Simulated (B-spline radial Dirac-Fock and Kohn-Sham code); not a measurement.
## 4f7/2 photoionisation of Rn⁴⁺ near threshold

System: radon as Rn⁴⁺, [Xe] 4f14 5d10 6s2 6p2. The computed 4f7/2 threshold is 275.9 eV; without correlation, outer thresholds are uncertain by 1 to 2 eV. With an open shell the threshold is an average over the terms of the final ion.

Input file task.json (cfg lists n, l and occupation; rrms is the nuclear radius in fm):

```json
{"items": [{
  "Z": 86,
  "q": 4,
  "cfg": [[1, 0, 2], [2, 0, 2], [2, 1, 6], [3, 0, 2], [3, 1, 6], [3, 2, 10], [4, 0, 2], [4, 1, 6], [4, 2, 10], [4, 3, 14], [5, 0, 2], [5, 1, 6], [5, 2, 10], [6, 0, 2], [6, 1, 2]],
  "A": 222,
  "rrms": 5.6915,
  "do": ["binding", "quiet", "photo", "scan"],
  "hv": [37.0, 115.0, 155.0, 168.0, 176.0, 205.0, 296.0, 307.0, 770.0, 779.0, 944.0, 1700.0, 1750.0, 1770.0, 2840.0, 6400.0, 9240.0, 10100.0, 14800.0, 57600.0, 116000.0, 132000.0, 151000.0]
}]}
```

Launch: `python xray_run.py task.json out`

Model: the independent-particle Dirac-Slater model, thresholds from Dirac-Fock. Program: a B-spline atomic structure program. Interchannel coupling and autoionising resonances are not included, so magnitudes near threshold are approximate.

**Question.** How do σ and β run from threshold to 400 eV kinetic energy?

**Answer.** The cross section shows no minimum in this range. Its largest value, 2.57 Mb, lies 164 eV above threshold, delayed by the centrifugal barrier of the l+1 channel. β ranges from 0.31 (at 163.6 eV) to 1.86.

| kinetic energy (eV) | σ (Mb) | β |
| --- | --- | --- |
| 1.5 | 0.285 | 1.26 |
| 1.9 | 0.290 | 1.33 |
| 2.3 | 0.297 | 1.41 |
| 2.9 | 0.306 | 1.50 |
| 3.7 | 0.317 | 1.59 |
| 4.6 | 0.332 | 1.67 |
| 5.7 | 0.351 | 1.75 |
| 7.2 | 0.375 | 1.81 |
| 9.0 | 0.408 | 1.85 |
| 11.2 | 0.452 | 1.86 |
| 14.0 | 0.509 | 1.83 |
| 17.5 | 0.585 | 1.74 |
| 21.9 | 0.683 | 1.61 |
| 27.4 | 0.810 | 1.43 |
| 34.2 | 0.971 | 1.23 |
| 42.8 | 1.17 | 1.01 |
| 53.5 | 1.42 | 0.79 |
| 66.9 | 1.72 | 0.61 |
| 83.7 | 2.04 | 0.46 |
| 104.7 | 2.33 | 0.36 |
| 130.9 | 2.51 | 0.32 |
| 163.6 | 2.57 | 0.31 |
| 204.6 | 2.50 | 0.35 |
| 255.8 | 2.30 | 0.41 |
| 319.9 | 1.98 | 0.50 |
| 400.0 | 1.62 | 0.59 |

Run: 5.2 s of CPU time on 1 thread of Intel(R) Xeon(R) 6975P-C (shared host), peak memory 0.46 GiB.
